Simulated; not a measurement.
Program: an electronic-structure code.

input.yaml

```yaml
crystal:
  periodic: [false, false, false]
  atoms:
    - { symbol: Al, position_ang: [-0.0184, 1.6176, 0.8341] }
    - { symbol: O, position_ang: [0.0281, -0.2854, -0.2189] }
    - { symbol: C, position_ang: [-0.4375, -1.5574, -0.5644] }
    - { symbol: F, position_ang: [-0.9278, 2.8054, 0.1497] }
    - { symbol: F, position_ang: [0.3015, 1.5053, 2.4418] }
    - { symbol: H, position_ang: [1.1047, 0.3855, -0.3992] }
    - { symbol: H, position_ang: [1.6145, 1.2136, -0.2492] }
    - { symbol: H, position_ang: [-1.4404, -1.4884, -0.9931] }
    - { symbol: H, position_ang: [0.2356, -1.9848, -1.3127] }
    - { symbol: H, position_ang: [-0.4603, -2.2114, 0.312] }
magnetization:
  spin_polarized: true
basis:
  gaussian: { orbitals: "6-31G" }
hamiltonian:
  xc: pbe
  dispersion: d4
md:
  timestep: 0.5
  n_steps: 25
  ensemble: npt_langevin
  temperature: 100.0
  initial_velocities: maxwell_boltzmann
  seed: 614066
  pressure: 1.0
```

Command:

```bash
$ dft run input.yaml --threads 1 --pin off --max-ram 2048MiB --backend cpu --events-out ev --progress --plain --runs-dir out
```

**Question.** What happens when this is run?

**Answer.** The program refused the input.

```
Error: invalid value for `basis.gaussian`: such a run doesn't read md.pressure; remove what it names
```

The PBE-D4/6-31G dynamics run behind this (10 atoms in its input) lasted 0.02 s of wall time on one thread of Intel Xeon at 2.6 GHz (Ice Lake). The host was shared, and the program was a development build.
